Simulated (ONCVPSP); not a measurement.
# Pseudopotential generation for Ta: ONCV, PBE, scalar-relativistic.

tantalum (Ta), optimised norm-conserving Vanderbilt (ONCV), made with ONCVPSP 4.0.1 (PBE, scalar-relativistic). Core [Kr] 4d10 4f14, reference 5s2 5p6 5d3 6s2. Waves: 5s+6s: rc 2.05 bohr, ncon 4, nbas 7, qcut 6.8 1/bohr, 2 projectors; 5p: rc 1.70 bohr, ncon 3, nbas 7, qcut 7 1/bohr, 2 projectors, debl 1.9 Ha; 5d: rc 2.40 bohr, ncon 4, nbas 9, qcut 6.2 1/bohr, 3 projectors, debl 3.2 Ha. Local part: polynomial inside 1.50 bohr (lpopt 5, dvloc0 0 Ha). Core correction: Teter function, fcfact 2.75, rcfact 1.6.

All-electron outer shells of the reference configuration (PBE, scalar-relativistic, ld1.x):

```json
{"shell": "5s", "level (eV)": "-73.00", "outermost node (bohr)": "0.54", "outermost maximum (bohr)": "0.98"}
{"shell": "5p", "level (eV)": "-39.40", "outermost node (bohr)": "0.58", "outermost maximum (bohr)": "1.13"}
{"shell": "4f", "level (eV)": "-24.70", "outermost node (bohr)": "–", "outermost maximum (bohr)": "0.44"}
{"shell": "6s", "level (eV)": "-5.44", "outermost node (bohr)": "1.32", "outermost maximum (bohr)": "2.78"}
{"shell": "5d", "level (eV)": "-3.59", "outermost node (bohr)": "0.65", "outermost maximum (bohr)": "1.58"}
```

**Question.** Does the generator finish with these settings?

**Answer.** Yes, a potential is produced and its reference levels are reproduced.

**Question.** Estimate the cutoffs (Ha) at which the residual kinetic energy of the hardest occupied pseudo-wave falls to 1 and 0.1 mHa per electron.

**Answer.** 14 Ha and 20 Ha.

**Question.** Does the potential have ghost states?

**Answer.** No bound ghost flagged; no localised positive-energy state flagged.

Its largest configuration-test error is -39 meV (5s2 5p6 5d2 6s0). 1 of 4 tests not solved or not reliable.

Run time: the ONCVPSP run behind this took 7.4 s (wall time) on one thread (processor not recorded).
